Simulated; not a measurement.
Task: All-electron atom: U+ in [Rn] 5f3 7s2 (the NIST ground configuration). All-electron calculation, Dirac Kohn-Sham, PBE, spin-unpolarised, spherical densities, finite nucleus; open shells fill j = l - 1/2 first; Fermi nuclear charge, rms radius 5.8571 fm. Program: a radial shooting solver on a logarithmic mesh with Libxc functionals. Some entries of the table are withheld. Estimate them.

| orbital | occ. | eigenvalue (hartree) | <r> (bohr) | <r^2> (bohr^2) |
|---|---|---|---|---|
| 1s1/2 | 2 | -4250.149 | 0.01366 | 0.0002621 |
| 2s1/2 | 2 | -794.0422 | 0.05655 | 0.003861 |
| 2p1/2 | 2 | -766.5112 | 0.04577 | 0.002657 |
| 2p3/2 | 4 | -625.8834 | 0.05599 | 0.003822 |
| 3s1/2 | 2 | -200.6319 | (1) | 0.02497 |
| 3p1/2 | 2 | -187.9257 | 0.1382 | 0.02241 |
| 3p3/2 | 4 | -155.5268 | 0.1566 | 0.02853 |
| 3d3/2 | 4 | -135.0929 | 0.1351 | 0.02141 |
| 3d5/2 | 6 | -128.5169 | 0.1405 | 0.02304 |
| 4s1/2 | 2 | -51.30295 | 0.3201 | 0.1158 |
| 4p1/2 | 2 | -45.54135 | 0.3183 | 0.1155 |
| 4p3/2 | 4 | -37.09580 | 0.3548 | 0.1430 |
| 4d3/2 | 4 | -27.83617 | 0.3516 | 0.1425 |
| 4d5/2 | 6 | -26.28222 | 0.3626 | 0.1513 |
| 4f5/2 | 6 | -14.11654 | 0.3521 | 0.1453 |
| 4f7/2 | 8 | -13.71178 | 0.3575 | 0.1496 |
| 5s1/2 | 2 | -11.58613 | 0.6683 | (2) |
| 5p1/2 | 2 | -9.34569 | 0.6951 | 0.5427 |
| 5p3/2 | 4 | -7.35121 | 0.7743 | 0.6728 |
| 5d3/2 | 4 | -4.05594 | 0.8686 | 0.8571 |
| 5d5/2 | 6 | -3.76032 | 0.8968 | 0.9138 |
| 6s1/2 | 2 | -2.01260 | 1.474 | 2.427 |
| 6p1/2 | 2 | -1.36454 | 1.646 | 3.043 |
| 6p3/2 | 4 | -1.03617 | 1.878 | 3.966 |
| 5f5/2 | 3 | -0.39823 | 1.448 | 2.602 |
| 5f7/2 | 0 | -0.36732 | 1.493 | 2.779 |
| 7s1/2 | 2 | -0.36319 | (3) | 15.32 |

Result: 
(1) 3s1/2 <r> (bohr): 0.1472
(2) 5s1/2 <r^2> (bohr^2): 0.4993
(3) 7s1/2 <r> (bohr): 3.703

Cost: the calculation behind this took 0.19 s (wall time) on one thread (processor not recorded).
